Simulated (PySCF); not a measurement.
Compound: C₃H₁₅N₂PSi₂.
Cartesian coordinates in Å at the GFN2-xTB level; atoms count from 1:
```
atom  x, y, z in Å
C1    -3.052    0.830   -0.493
N2    -2.274   -0.369   -0.700
Si3   -0.760   -0.665    0.089
N4    -0.916   -0.807    1.808
P5    -0.055   -2.598   -0.825
C6     0.602    0.651   -0.183
C7     1.998    0.103    0.104
Si8    3.366    1.379   -0.222
H9    -2.966    1.124    0.551
H10   -4.103    0.637   -0.715
H11   -2.714    1.668   -1.113
H12   -2.384   -0.726   -1.638
H13   -1.449   -1.574    2.189
H14   -1.057    0.021    2.365
H15    0.628   -2.997    0.302
H16   -1.181   -3.310   -0.462
H17    0.562    1.005   -1.214
H18    0.412    1.518    0.450
H19    2.038   -0.237    1.141
H20    2.156   -0.787   -0.514
H21    4.677    0.807    0.087
H22    3.330    1.800   -1.625
H23    3.137    2.553    0.627
```

Computed at PBE0/pcSseg-1 (PySCF, non-relativistic), with Q(14N) = 0.02044 b: N2, 14N (I = 1): χzz = -5.005 MHz, η = 0.398; N4, 14N (I = 1): χzz = -4.503 MHz, η = 0.330.

(1) Find the zero-field quadrupole resonance frequencies of 14N at N2.

(2) Where would the pure quadrupole (NQR) lines of 14N at N4 fall for the rigid, isolated species?

Results:

(1) From ν± = (3/4)|χ|(1 ± η/3) and ν0 = |χ|η/2: ν+ 4.252 MHz, ν− 3.256 MHz, ν0 0.995 MHz (silicon-bound nitrogen).

(2) From ν± = (3/4)|χ|(1 ± η/3) and ν0 = |χ|η/2: ν+ 3.748 MHz, ν− 3.005 MHz, ν0 0.743 MHz (silicon-bound nitrogen).

In a crystal, neighbours and librations shift these lines. GFN2-xTB bond lengths can be off by several hundredths of an ångström, more for odd bonds, and the gradients follow them. A larger basis could move these couplings by a tenth or more.

One conformer stands for the species.

Cost: the PBE0/pcSseg-1 NMR shielding run behind this (23 atoms in its input) took 95 s on one thread of Arm Neoverse N1, with a peak memory of 1.1 GiB. The host was shared, so the time is rough.
